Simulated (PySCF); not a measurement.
**Finite-field polarisability of I²⁺ (iodine, charge +2)**

[Kr] 4d10 5s2 5p3, high-spin 4S determinant. All numbers are calculated (PySCF 2.14, a scalar-relativistic core potential, in aug-cc-pVTZ-PP with ECP28MDF (6s5p4d2f, 55 functions)). Frozen: 4s2 4p6 4d10. Energy changes in a uniform field (μhartree):

```csv
axis,F (au),HF,MP2,CCSD,CCSD(T)
x,0.0038,-101.364,-100.256,-100.329,-100.298
x,0.0076,-405.505,-401.075,-401.370,-401.246
```

Problem. Derive α along x at CCSD(T) from the two fields.

Solution. With ΔE = −αF²/2 − γF⁴/24, α = −(16 ΔE(F) − ΔE(2F))/(6F²) = 13.89 bohr³.

Problem. And the mean polarisability at each level?

Solution. HF 14.04, MP2 13.89, CCSD 13.90, CCSD(T) 13.89 bohr³.
